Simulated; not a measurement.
Task: The mean radii <r> (bohr) of the occupied orbitals of an atom or ion are listed with their occupations. Calculated with a radial shooting solver on a logarithmic mesh with Libxc functionals: scalar-relativistic Kohn-Sham, PBEsol, spin-polarised, spherical densities, finite nucleus; Fermi nuclear charge, rms radius of each element as measured or else 0.836 A^(1/3) + 0.57 fm.

| orbital | occ. | <r> |
|---|---|---|
| 1s up | 1 | 0.01457 |
| 1s down | 1 | 0.01457 |
| 2s up | 1 | 0.06109 |
| 2s down | 1 | 0.06109 |
| 2p up | 3 | 0.05623 |
| 2p down | 3 | 0.05623 |
| 3s up | 1 | 0.1549 |
| 3s down | 1 | 0.1548 |
| 3p up | 3 | 0.1570 |
| 3p down | 3 | 0.1569 |
| 3d up | 5 | 0.1416 |
| 3d down | 5 | 0.1415 |
| 4s up | 1 | 0.3036 |

Name the element and its charge. Open shells, if any, are filled with parallel spins first.

Result: Z = 88, radium, charge +59: Ra59+ in [Ar] 3d10 4s1. The 1s radius gives Z: for a bare nucleus <r> = (2 gamma + 1)/(2Z) with gamma = sqrt(1 - (Z/c)^2), 0.01439 bohr for Z = 88, and screening makes it slightly larger (0.01457 here). The occupations add up to 29, and the charge is Z minus that.

Run time: the run behind this took 0.16 s of wall time on one thread (processor not recorded).
